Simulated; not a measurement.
Reaction (formal exchange of groups at the Si–C bond): `O=CO[SiH2]CO` + `C#C[SiH2]O` → `O=CO[SiH2][SiH2]O` + `C#CCO`

Calculated with an electronic-structure code (gas phase, PBE0-D4/def2-TZVP geometries, no zero-point term in ΔE). CCSD(T)/CBS is the MP2 limit (def2-TZVPP, def2-QZVPP) plus CCSD(T) − MP2 in def2-TZVPP, frozen cores. This one scheme is used for every species. Functionals use def2-TZVPP. B3LYP here is the variant with VWN-RPA as its local correlation; programs differ in this. Each species was taken in one conformer, which may not be the lowest.

`O=CO[SiH2]CO`:

```xyz
12

O     0.713    2.180    0.241
C     0.329    2.073   -0.890
O     0.109    0.920   -1.507
Si    0.455   -0.540   -0.700
C    -0.564   -0.704    0.870
O    -0.508   -2.080    1.223
H     0.112    2.927   -1.548
H     0.060   -1.562   -1.693
H     1.909   -0.598   -0.428
H    -1.595   -0.369    0.687
H    -0.138   -0.056    1.644
H    -0.883   -2.191    2.100
```

`C#C[SiH2]O`:

Cartesian coordinates in Å:
```
C 0.560 0.124 2.083
C 0.099 -0.005 0.976
Si -0.596 -0.177 -0.707
O 0.590 -0.187 -1.843
H 0.965 0.233 3.064
H -1.543 0.950 -0.903
H -1.293 -1.473 -0.831
H 1.219 0.536 -1.839
```

`O=CO[SiH2][SiH2]O`:

Z-matrix (Å, degrees):
```
Si
Si 1 2.351
O 1 1.720 2 111.9
H 1 1.483 2 114.3 3 -114.9
H 1 1.486 2 112.6 3 119.7
O 2 1.642 1 111.2 3 -75.1
H 2 1.485 1 108.9 3 166.7
H 2 1.492 1 107.6 3 49.3
C 3 1.316 1 119.9 2 45.3
H 6 0.964 2 112.6 1 42.2
O 9 1.205 3 125.1 1 -1.9
H 9 1.099 3 111.8 1 178.2
```

`C#CCO`:

Cartesian coordinates in Å:
```
C -0.391 1.741 0.566
C -0.288 0.573 0.309
C -0.116 -0.840 -0.008
O 0.611 -1.062 -1.197
H -0.494 2.776 0.791
H 0.354 -1.340 0.849
H -1.094 -1.305 -0.155
H 1.418 -0.543 -1.155
```

```json
{"level": "PBE-D4", "ΔE (kcal/mol)": "5.5", "difference from CCSD(T)/CBS": "-6.1"}
{"level": "r2SCAN-D4", "ΔE (kcal/mol)": "8.9", "difference from CCSD(T)/CBS": "-2.7"}
{"level": "PBE0-D4", "ΔE (kcal/mol)": "6.9", "difference from CCSD(T)/CBS": "-4.7"}
{"level": "B3LYP-D4", "ΔE (kcal/mol)": "9.3", "difference from CCSD(T)/CBS": "-2.3"}
{"level": "ωB97X-V", "ΔE (kcal/mol)": "9.6", "difference from CCSD(T)/CBS": "-2.0"}
{"level": "ωB97M-V", "ΔE (kcal/mol)": "11.5", "difference from CCSD(T)/CBS": "-0.1"}
{"level": "B2PLYP", "ΔE (kcal/mol)": "11.5", "difference from CCSD(T)/CBS": "-0.1"}
{"level": "PBE", "ΔE (kcal/mol)": "6.0", "difference from CCSD(T)/CBS": "-5.6"}
{"level": "r2SCAN", "ΔE (kcal/mol)": "9.1", "difference from CCSD(T)/CBS": "-2.5"}
{"level": "PBE0", "ΔE (kcal/mol)": "7.3", "difference from CCSD(T)/CBS": "-4.3"}
{"level": "B3LYP", "ΔE (kcal/mol)": "10.2", "difference from CCSD(T)/CBS": "-1.4"}
{"level": "HF/def2-TZVPP", "ΔE (kcal/mol)": "13.7", "difference from CCSD(T)/CBS": "2.1"}
{"level": "MP2/def2-TZVPP", "ΔE (kcal/mol)": "13.2", "difference from CCSD(T)/CBS": "1.6"}
{"level": "SCS-MP2/def2-TZVPP", "ΔE (kcal/mol)": "13.6", "difference from CCSD(T)/CBS": "2.0"}
{"level": "CCSD/def2-TZVPP", "ΔE (kcal/mol)": "11.9", "difference from CCSD(T)/CBS": "0.3"}
{"level": "CCSD(T)/def2-TZVPP", "ΔE (kcal/mol)": "11.5", "difference from CCSD(T)/CBS": "-0.1"}
{"level": "HF/def2-QZVPP", "ΔE (kcal/mol)": "14.0", "difference from CCSD(T)/CBS": "2.4"}
{"level": "MP2/def2-QZVPP", "ΔE (kcal/mol)": "13.4", "difference from CCSD(T)/CBS": "1.8"}
{"level": "SCS-MP2/def2-QZVPP", "ΔE (kcal/mol)": "13.8", "difference from CCSD(T)/CBS": "2.2"}
{"level": "HF/CBS(def2)", "ΔE (kcal/mol)": "14.0", "difference from CCSD(T)/CBS": "2.4"}
{"level": "MP2/CBS(def2)", "ΔE (kcal/mol)": "13.4", "difference from CCSD(T)/CBS": "1.8"}
{"level": "CCSD/CBS(def2)", "ΔE (kcal/mol)": "12.1", "difference from CCSD(T)/CBS": "0.5"}
{"level": "CCSD(T)/CBS", "ΔE (kcal/mol)": "11.6", "difference from CCSD(T)/CBS": "0"}
```

Largest T1 diagnostic among the species: 0.015.

The D4 term adds −0.8 kcal/mol with B3LYP and −0.5 kcal/mol with PBE0; it sums over pairs of atoms, weighted by their polarisabilities, and B3LYP, whose exchange is more repulsive, gets the larger term. From PBE to PBE0 (25 % exact exchange), in def2-TZVPP and without D4, ΔE moves by +1.3 kcal/mol.

CCSD(T)/CBS has its own doubt, a few kJ/mol and more with outer-core shells, so smaller differences from it don't rank the levels.

Wall times of runs on species here (8 to 12 atoms): PBE-D4/def2-TZVPP single point (4 runs), 1.1 to 2.8 s each on 2 to 4 threads, plus one NVIDIA H100 GPU for one of the runs; B3LYP-D4/def2-TZVPP single point (4 runs), 1.5 to 5.5 s each on 2 to 4 threads, plus one NVIDIA H100 GPU for one of the runs; wB97X-V/def2-TZVPP single point (4 runs), 2.7 to 8.5 s each on 2 to 4 threads, plus one NVIDIA H100 GPU for one of the runs; wB97M-V/def2-TZVPP single point (4 runs), 2.9 to 13 s each on 2 to 4 threads, plus one NVIDIA H100 GPU for one of the runs; PBE0-D4/def2-TZVP relaxation (4 runs), 11 to 38 s each on 2 to 4 threads, plus one NVIDIA H100 GPU for one of the runs; PBE0-D4/def2-TZVP vibrational analysis (2 runs), 42 s to 1.7 min each on 2 to 4 threads. They ran on various AMD EPYC and Arm Neoverse processors. The hosts and some GPUs were shared, and the program was a development build.
